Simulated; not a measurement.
PBE against CCSD(T) for [GaH2]+. Each level is taken at its own relaxed geometries (where no basis is named, def2-TZVP; correlated levels with the program's default frozen cores; DFT functionals carry a dispersion term only where D3 is named; B3LYP without a tag has the VWN-RPA local term).

The structure compared is the lowest at CCSD(T) among those that both levels reach and that pass the checks made (modes over 15 cm⁻¹, clear bonding, no singlet with degenerate open orbitals and, where defined, T1 under 0.022 for singlets or 0.03 for open shells and <S²> within 0.1 of the pure value). Its geometry at CCSD(T):

```xyz
3

Ga     0.0000     0.0000     0.0000
H      0.2662    -1.5006     0.1046
H     -0.2662     1.5006    -0.1046
```
Charge +1, spin multiplicity 1.

| quantity | B3LYP/6-31G* | LDA/6-31G* | PBE | r2SCAN | PBE0 | CAM-B3LYP | MP2 | CCSD(T) |
|---|---|---|---|---|---|---|---|---|
| triplet above singlet (kcal/mol) | - | 67.8 | ___ | 64.4 | 67.8 | 69.5 | 72.1 | 71.8 |
| mean Ga–H bond of the singlet (Å) | 1.539 | 1.544 | ___ | 1.522 | 1.528 | 1.521 | 1.516 | 1.528 |
| highest mode of the singlet (cm⁻¹) | 2111 | 2064 | ___ | 2190 | 2184 | 2208 | 2248 | 2183 |
| harmonic zero-point energy of the singlet (kcal/mol) | 7.73 | 7.56 | ___ | 8.09 | 8.06 | 8.17 | 8.30 | 8.02 |

Problem. Estimate the withheld PBE values from the levels shown.

Solution. 
- triplet above singlet (kcal/mol), PBE: 66.5
- mean Ga–H bond of the singlet (Å), PBE: 1.539
- highest mode of the singlet (cm⁻¹), PBE: 2115
- harmonic zero-point energy of the singlet (kcal/mol), PBE: 7.80

PBE − CCSD(T): triplet above singlet (kcal/mol) -5.3; mean Ga–H bond of the singlet (Å) +0.011; highest mode of the singlet (cm⁻¹) -68; harmonic zero-point energy of the singlet (kcal/mol) -0.22.

A dash: that level gave no like point that passes the checks.

Energy differences are electronic, without zero-point terms. Open shells are unrestricted. Singlets are restricted at MP2, CCSD(T). Singlets are unrestricted at LDA/6-31G*, PBE, r2SCAN, PBE0, CAM-B3LYP, B3LYP/6-31G*. CCSD(T) started from a stationary point reached with r2SCANh/def2-TZVP; MP2 started from a stationary point reached with r2SCANh/def2-TZVP. Only some starts were tried; other isomers or loose complexes may lie lower. Modes are matched by rank, not by symmetry. The multiplicity alone is fixed; the levels may sit in different spatial states. 

CCSD(T) is a level with limits of its own, so these are differences from it and not errors. Atoms up to krypton are treated without relativity. Differences are taken before rounding.
Like structures have the same bonds, angles within 12° and torsions within 30°; open shells and d-metal species must also agree within 0.045 Å and 12 % in the top mode, and such a diatomic may not be both longer by over 0.015 Å and stiffer by over 3 % at one level, to screen out the grossest mismatches of electronic state.
Bonds are judged by distance (1.2 times the sum of covalent radii, 1.32 for bridging hydrogen, 1.5 where pieces are held stiffly; atoms across a flat four-ring of two O, N, S or halogen bridges, and doubly bridged s-block atoms, are not joined).
